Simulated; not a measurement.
Q: These are the eigenvalues of the occupied orbitals of an atom or ion with whole-number occupations (eV). All-electron calculation, non-relativistic Kohn-Sham, LB94 model potential, spin-polarised, spherical densities, point nucleus. Program: a radial shooting solver on a logarithmic mesh with Libxc functionals.

1s up: -110333.6
1s down: -110333.4
2s up: -19605.33
2s down: -19605.25
2p up: -19015.39
2p down: -19015.33
3s up: -5276.153
3s down: -5276.084
3p up: -4982.862
3p down: -4982.799
3d up: -4432.676
3d down: -4432.618
4s up: -1615.714
4s down: -1615.659
4p up: -1477.619
4p down: -1477.567
4d up: -1219.239
4d down: -1219.189
4f up: -860.3498
4f down: -860.2969
5s down: -603.6216
5s up: -603.5743
5p down: -547.3184
5p up: -547.1803
5d down: -446.7111
5d up: -446.3491
6s up: -308.4887

Which element is it, and in what charge state? The configuration may be excited. Open shells, if any, are filled with parallel spins first.

A: Z = 96, curium, charge +17: Cm17+ in [Xe] 4f14 5d10 6s1. The list shows which subshells hold electrons but not how many an open one holds; the 1s level, -4054.7 hartree, gives Z - s = 90.1 by -(Z - s)^2/2, which with screening narrows Z to a few neighbours, and the depths of the outer levels then fix element, charge and occupations together.

Cost: the run behind this took 0.28 s of wall time on one thread (processor not recorded).
